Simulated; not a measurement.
Molecular dynamics of ClH₆OPSi₂

Input file:

```yaml
crystal:
  periodic: [false, false, false]
  atoms:
    - { symbol: Si, position_ang: [-1.77529, 0.488009, 1.227736] }
    - { symbol: Si, position_ang: [0.309815, 0.520739, 0.293585] }
    - { symbol: Cl, position_ang: [1.810748, 0.130418, 1.805183] }
    - { symbol: O, position_ang: [0.361667, -0.712076, -0.905308] }
    - { symbol: P, position_ang: [1.849876, -0.641613, -1.896328] }
    - { symbol: H, position_ang: [-1.844146, 1.443101, 2.322373] }
    - { symbol: H, position_ang: [-2.762177, 0.863186, 0.225361] }
    - { symbol: H, position_ang: [-2.102462, -0.836139, 1.731448] }
    - { symbol: H, position_ang: [0.706904, 1.834439, -0.228914] }
    - { symbol: H, position_ang: [1.196169, -1.200913, -3.045323] }
    - { symbol: H, position_ang: [2.314195, -1.946151, -1.509214] }
basis:
  gaussian: { orbitals: STO-3G }
hamiltonian:
  xc: blyp
md:
  timestep: 0.5
  n_steps: 335
  ensemble: nvt_langevin
  temperature: 700.0
  initial_velocities: maxwell_boltzmann
  seed: 341247
  friction: 0.02
```

Run as:

```bash
$ dft run input.yaml --threads 1 --pin off --max-ram 2048MiB --backend cpu --events-out ev --progress --plain --runs-dir out
```

It starts from a relaxed structure.

Output, in part (step lines, the closing report, with atoms numbered from 0):

```
md step     0: t =     0.00 fs  T =   636.4 K  F+E_penalty+E_count = -39255.58819006 eV  E_kin = 0.904820 eV  (23 SCF iters)
md step     1: t =     0.50 fs  T =   634.4 K  F+E_penalty+E_count = -39255.56834944 eV  E_kin = 0.902045 eV  (26 SCF iters)
md step     2: t =     1.00 fs  T =   536.0 K  F+E_penalty+E_count = -39255.51277124 eV  E_kin = 0.762183 eV  (26 SCF iters)
md step     3: t =     1.50 fs  T =   441.0 K  F+E_penalty+E_count = -39255.43855296 eV  E_kin = 0.627048 eV  (26 SCF iters)
md step     4: t =     2.00 fs  T =   366.1 K  F+E_penalty+E_count = -39255.37173806 eV  E_kin = 0.520548 eV  (26 SCF iters)
md step     5: t =     2.50 fs  T =   325.0 K  F+E_penalty+E_count = -39255.33419941 eV  E_kin = 0.462075 eV  (26 SCF iters)
md step     6: t =     3.00 fs  T =   348.0 K  F+E_penalty+E_count = -39255.32886197 eV  E_kin = 0.494808 eV  (26 SCF iters)
md step     7: t =     3.50 fs  T =   390.8 K  F+E_penalty+E_count = -39255.34923735 eV  E_kin = 0.555700 eV  (26 SCF iters)
[... lines left out ...]
md step   332: t =   166.00 fs  T =   545.1 K  F+E_penalty+E_count = -39254.50966408 eV  E_kin = 0.775089 eV  (24 SCF iters)
md step   333: t =   166.50 fs  T =   542.6 K  F+E_penalty+E_count = -39254.50198060 eV  E_kin = 0.771543 eV  (26 SCF iters)
md step   334: t =   167.00 fs  T =   493.8 K  F+E_penalty+E_count = -39254.49783997 eV  E_kin = 0.702084 eV  (26 SCF iters)
md step   335: t =   167.50 fs  T =   499.0 K  F+E_penalty+E_count = -39254.49569197 eV  E_kin = 0.709576 eV  (24 SCF iters)
Total energy: -39254.49599296 eV, -1442.5761200883 hartree
Atom 0 at    -1.634717     0.670565     1.015001 Å, force    -1.370689    -0.351346     0.889906 eV/Å
Atom 1 at     0.538139     0.485810     0.412381 Å, force     0.324729    -0.087558    -3.053261 eV/Å
Atom 2 at     1.731121     0.329013     2.077506 Å, force     1.181976    -0.827712     1.901835 eV/Å
Atom 3 at     0.702616    -0.731613    -0.953765 Å, force    -0.192112     0.451707     1.283257 eV/Å
Atom 4 at     2.368694    -1.383846    -0.942564 Å, force     1.267053    -1.513891    -1.475142 eV/Å
Atom 5 at    -1.763404     1.863947     1.797828 Å, force     0.189466     0.581377     0.266370 eV/Å
Atom 6 at    -2.379183     0.927964    -0.166148 Å, force    -0.391235     0.161469    -0.910299 eV/Å
Atom 7 at    -2.505912    -0.283997     1.776699 Å, force     1.177923     0.050106    -0.511262 eV/Å
Atom 8 at     1.173019     1.789902    -0.017806 Å, force    -0.944056    -0.674578    -0.273570 eV/Å
Atom 9 at     2.540246    -1.935550    -2.369416 Å, force    -0.769766     1.441386     1.393541 eV/Å
Atom 10 at     2.130748    -2.808654    -0.661410 Å, force    -0.473288     0.769040     0.488624 eV/Å
Dipole moment:    -0.257409    -0.094591    -0.338110 e Å
```

The steps, from the saved trajectory:

```csv
time (fs),T (K),potential energy less start (eV)
0.0,636,0.000
5.5,404,0.151
11.0,298,0.231
16.5,294,0.269
22.0,333,0.413
27.5,402,0.449
33.0,488,0.444
38.5,475,0.522
44.0,587,0.525
49.5,480,0.706
55.0,570,0.747
60.5,462,0.715
66.0,542,0.675
71.5,768,0.555
77.0,764,0.569
82.5,612,0.706
88.0,570,0.584
93.5,571,0.566
99.0,582,0.652
104.5,627,0.683
110.0,785,0.675
115.5,821,0.686
121.0,791,0.812
126.5,634,1.082
132.0,540,1.296
137.5,772,0.980
143.0,819,0.774
148.5,894,0.526
154.0,519,0.862
159.5,472,1.050
165.0,557,1.034
```

The run went to its last step. A run of 0.17 ps of so small a system gives no equilibrium averages. Limits of this set-up: minimal basis.

The same pairs are bonded in the first frame and the last. Pairs count as bonded within 1.25 times the sum of covalent radii (0.12 Å more for H–H).

Last frame:

```xyz
11
Properties=species:S:1:pos:R:3
Si -1.635 0.671 1.015
Si 0.538 0.486 0.412
Cl 1.731 0.329 2.078
O 0.703 -0.732 -0.954
P 2.369 -1.384 -0.943
H -1.763 1.864 1.798
H -2.379 0.928 -0.166
H -2.506 -0.284 1.777
H 1.173 1.790 -0.018
H 2.540 -1.936 -2.369
H 2.131 -2.809 -0.661
```

The run took 30 min on 1 thread of AMD EPYC (Zen 3), on a shared host, peak memory 0.11 GiB.
